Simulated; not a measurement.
Results of a calculation; reference values are marked as such.
Species: Am LXXXVI. Configuration: [Ne]. Level of theory: scalar-relativistic Kohn-Sham, r2SCAN, spin-polarised, spherical densities, finite nucleus; meta-GGA in the generalised Kohn-Sham scheme; Fermi nuclear charge, rms radius 5.9048 fm (a radial shooting solver on a logarithmic mesh with Libxc functionals).

Normalised radial functions P(r) = r R(r), r in bohr:

```
   r/bohr * 1s, o 2p, + 3s (the largest magnitude, 7.68, reaches the edge; | marks zero, & curves that meet)
 0.001703                             o  +            *
 0.002097                             |o  +             *
 0.002603                             |o  +               *
 0.003205                             |o  +                 *
 0.003977                             |o  +                   *
 0.004897                             | o +                    *
 0.006078                             |  o+                      *
 0.007483                             |  o+                      *
 0.009287                             |  + o                     *
  0.01143                             | +   o                  *
  0.01419                             +       o              *
  0.01747                           + |         o        *
  0.02169                         +   |           o  *
   0.0267                       +     |          *  o
  0.03314                      +      |      *       o
   0.0408                       +     |   *          o
  0.05063                         +   | *           o
  0.06234                             +*          o
  0.07737                             *    +   o
  0.09526                             *     o  +
   0.1182                             *  o       +
   0.1456                             *o        +
   0.1807                             &      +
   0.2224                             &   +
   0.2761                             &+
   0.3399                             &
   0.4218                             &
```

1s: eigenvalue -134572 eV, 0 radial nodes, <r> = 0.0130 bohr, 90 % of the charge inside 0.0242 bohr. 2p: eigenvalue -28118 eV, 0 radial nodes, <r> = 0.0504 bohr, 90 % of the charge inside 0.0822 bohr. 3s (empty): eigenvalue -13266.6 eV, 2 radial nodes at r = 0.0147, 0.0635 bohr, <r> = 0.130 bohr, 90 % of the charge inside 0.190 bohr.

The run behind this took 0.05 s on one thread (processor not recorded).
